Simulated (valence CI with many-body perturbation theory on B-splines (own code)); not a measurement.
# Forbidden lines of Mt104+

Method: configuration interaction combined with many-body perturbation theory (CI+MBPT): three valence electrons over a frozen Dirac-Fock core [He], radial functions for each j: 11 s, 11 p, 10 d, 8 f, 5 g, 2 h, with the one-electron correlation potential Σ1, the two-electron term Σ2, the three-electron term Σ3, Breit, model QED; selected CI, second order for the rest, scaled by the run's own slope (own B-spline code, finite nucleus).

The last digits are not significant, and no measured levels were compared; by estimate large intervals hold to a few tenths of a per cent, small ones and those within an open d or f shell to about a per cent.

Lines 1 to 50 of 120 in falling wavelength, among levels below 361300 × 10³ cm⁻¹, chosen from the decays that carry over 1 % of a level's rate. Wavelengths and rates use the calculated energies. Electric multipoles are in the length gauge, E1 and E2 with the static RPA response of the core. Weak lines are less certain than strong ones. Lines between different terms over intervals too small for the method are left out, as are lines whose strength nearly cancels. The highest levels of a list are the least certain.

Levels are named by their leading jj configuration (3d3/2^4 stands for four electrons in 3d with j = 3/2), which in mixed levels can hold well under half, so a name can repeat and another be missing. Letters in brackets count levels of one name in rising energy.

| λ vac (nm) | Upper | Lower | Type | A (s⁻¹) | Branch % |
| --- | --- | --- | --- | --- | --- |
| 0.1284 | (2s 2p1/2 2p3/2) J=3/2 [a] | (2s 2p1/2^2) J=1/2 | M1 | 4.18e+12 | 36.5 |
| 0.1279 | (2s 2p1/2 2p3/2) J=5/2 | (2s 2p1/2^2) J=1/2 | E2 | 1.50e+11 | 75.5 |
| 0.1262 | (2s 2p3/2 3p3/2) J=7/2 | (2s 2p1/2 3p3/2) J=5/2 | M1 | 3.72e+12 | 2.5 |
| 0.1262 | (2s 2p3/2^2) J=5/2 | (2s 2p1/2 2p3/2) J=5/2 | M1 | 3.45e+12 | 1.6 |
| 0.1262 | (2s 2p3/2 3d5/2) J=9/2 | (2s 2p1/2 3d5/2) J=7/2 | M1 | 3.72e+12 | 38.1 |
| 0.1261 | (2s^2 2p3/2) J=3/2 | (2s^2 2p1/2) J=1/2 | M1 | 3.62e+12 | 38.0 |
| 0.1261 | (2s^2 2p3/2) J=3/2 | (2s^2 2p1/2) J=1/2 | E2 | 1.95e+11 | 2.0 |
| 0.1257 | (2s 2p3/2^2) J=5/2 | (2s 2p1/2 2p3/2) J=3/2 [a] | M1 | 2.66e+12 | 1.2 |
| 0.1257 | (2s 2p3/2 3d5/2) J=9/2 | (2s 2p1/2 3d5/2) J=5/2 [a] | E2 | 1.06e+11 | 1.1 |
| 0.1215 | (2s 2p1/2 2p3/2) J=5/2 | (2s^2 2p1/2) J=1/2 | M2 | 3.74e+10 | 18.9 |
| 0.1135 | (2s 2p1/2 5g9/2) J=7/2 | (2s 2p1/2 3d5/2) J=3/2 | E2 | 1.21e+13 | 2.3 |
| 0.1134 | (2s 2p1/2 5g9/2) J=9/2 [b] | (2s 2p1/2 3d5/2) J=5/2 [b] | E2 | 1.20e+13 | 2.2 |
| 0.1133 | (2s 2p1/2 5g9/2) J=9/2 [a] | (2s 2p1/2 3d5/2) J=5/2 [a] | E2 | 1.37e+13 | 2.6 |
| 0.1133 | (2s^2 5g9/2) J=9/2 | (2s^2 3d5/2) J=5/2 | E2 | 1.46e+13 | 2.8 |
| 0.1133 | (2s 2p1/2 5g9/2) J=11/2 | (2s 2p1/2 3d5/2) J=7/2 | E2 | 1.46e+13 | 2.8 |
| 0.1124 | (2s 2p1/2 4f5/2) J=7/2 | (2s 2p1/2 3p1/2) J=3/2 | E2 | 1.84e+13 | 1.0 |
| 0.1078 | (2s 2p1/2 5g7/2) J=5/2 | (2s 2p1/2 3d3/2) J=1/2 | E2 | 9.21e+12 | 1.7 |
| 0.1077 | (2s 2p1/2 5g7/2) J=7/2 [b] | (2s 2p1/2 3d3/2) J=3/2 [b] | E2 | 9.78e+12 | 1.8 |
| 0.1077 | (2p1/2^2 5g7/2) J=7/2 | (2p1/2^2 3d3/2) J=3/2 | E2 | 1.38e+13 | 2.5 |
| 0.1076 | (2s 2p1/2 5g7/2) J=7/2 [a] | (2s 2p1/2 3d3/2) J=3/2 [a] | E2 | 1.28e+13 | 2.3 |
| 0.1075 | (2s^2 5g7/2) J=7/2 | (2s^2 3d3/2) J=3/2 | E2 | 1.37e+13 | 2.5 |
| 0.1075 | (2s 2p1/2 5g7/2) J=9/2 | (2s 2p1/2 3d3/2) J=5/2 | E2 | 1.38e+13 | 2.5 |
| 0.06568 | (2s 2p1/2 3p1/2) J=1/2 [a] | (2s 2p1/2 2p3/2) J=3/2 [a] | E2 | 2.03e+13 | 1.6 |
| 0.06550 | (2s^2 3p1/2) J=1/2 | (2s^2 2p3/2) J=3/2 | E2 | 2.61e+13 | 23.0 |
| 0.06550 | (2s^2 3p1/2) J=1/2 | (2s^2 2p3/2) J=3/2 | M1 | 4.00e+12 | 3.5 |
| 0.05723 | (2s 2p1/2 3p3/2) J=5/2 | (2s 2p1/2 2p3/2) J=3/2 [b] | E2 | 4.18e+12 | 2.7 |
| 0.05717 | (2p1/2^2 3p3/2) J=3/2 | (2p1/2^2 2p3/2) J=3/2 | E2 | 1.57e+13 | 1.2 |
| 0.05686 | (2s 2p3/2 3p3/2) J=7/2 | (2s 2p3/2^2) J=5/2 | E2 | 1.17e+13 | 7.9 |
| 0.05685 | (2s 2p1/2 3p3/2) J=5/2 | (2s 2p1/2 2p3/2) J=5/2 | E2 | 9.09e+12 | 6.0 |
| 0.05684 | (2s 2p1/2 3p3/2) J=3/2 [a] | (2s 2p1/2 2p3/2) J=3/2 [a] | E2 | 1.18e+13 | 2.2 |
| 0.05683 | (2p1/2 2p3/2 3p3/2) J=1/2 [b] | (2p1/2 2p3/2^2) J=5/2 | E2 | 2.04e+13 | 1.0 |
| 0.05681 | (2s 2p3/2 3p3/2) J=1/2 [b] | (2s 2p3/2^2) J=3/2 | E2 | 2.05e+13 | 2.1 |
| 0.05678 | (2s^2 3p3/2) J=3/2 | (2s^2 2p3/2) J=3/2 | E2 | 1.63e+13 | 9.0 |
| 0.05675 | (2s 2p1/2 3p3/2) J=5/2 | (2s 2p1/2 2p3/2) J=3/2 [a] | E2 | 1.77e+12 | 1.2 |
| 0.05508 | (2s 2p3/2 3d5/2) J=9/2 | (2s 2p3/2^2) J=5/2 | M2 | 2.06e+12 | 21.1 |
| 0.05508 | (2s 2p3/2 3d5/2) J=9/2 | (2s 2p3/2^2) J=5/2 | E3 | 1.36e+11 | 1.4 |
| 0.04189 | (2s 2p1/2 4p3/2) J=5/2 | (2s 2p1/2 2p3/2) J=5/2 | E2 | 3.61e+12 | 1.2 |
| 0.04185 | (2s^2 4p3/2) J=3/2 | (2s^2 2p3/2) J=3/2 | E2 | 6.51e+12 | 2.5 |
| 0.04155 | (2s 2p1/2 4f7/2) J=7/2 [a] | (2s 2p1/2 2p3/2) J=3/2 [b] | E2 | 1.86e+13 | 1.1 |
| 0.04150 | (2s 2p1/2 4f7/2) J=5/2 | (2s 2p1/2 2p3/2) J=1/2 | E2 | 4.75e+13 | 2.7 |
| 0.04150 | (2s 2p1/2 4f7/2) J=7/2 [b] | (2s 2p1/2 2p3/2) J=3/2 [b] | E2 | 4.05e+13 | 2.3 |
| 0.04150 | (2p1/2^2 4f7/2) J=7/2 | (2p1/2^2 2p3/2) J=3/2 | E2 | 7.20e+13 | 4.1 |
| 0.04130 | (2s 2p1/2 4f7/2) J=7/2 [a] | (2s 2p1/2 2p3/2) J=3/2 [a] | E2 | 5.42e+13 | 3.1 |
| 0.04130 | (2s 2p1/2 4f7/2) J=9/2 | (2s 2p1/2 2p3/2) J=5/2 | E2 | 7.35e+13 | 4.2 |
| 0.04125 | (2s^2 4f7/2) J=7/2 | (2s^2 2p3/2) J=3/2 | E2 | 7.33e+13 | 4.2 |
| 0.03940 | (2s 2p1/2 3p3/2) J=3/2 [a] | (2s 2p1/2^2) J=1/2 | E2 | 7.53e+12 | 1.4 |
| 0.03936 | (2s 2p1/2 3p3/2) J=5/2 | (2s 2p1/2^2) J=1/2 | E2 | 1.59e+13 | 10.4 |
| 0.03920 | (2s 2p3/2 3p3/2) J=7/2 | (2s 2p1/2 2p3/2) J=5/2 | E2 | 7.61e+12 | 5.1 |
| 0.03920 | (2s 2p3/2 3p3/2) J=7/2 | (2s 2p1/2 2p3/2) J=5/2 | M1 | 2.75e+12 | 1.9 |
| 0.03917 | (2s 2p3/2 3p3/2) J=3/2 [a] | (2s 2p1/2 2p3/2) J=5/2 | E2 | 1.54e+13 | 1.2 |

The calculation behind this needed 42 s of wall time on one thread of AMD EPYC 9R45 (Zen 5). The host was shared, so the time is rough.
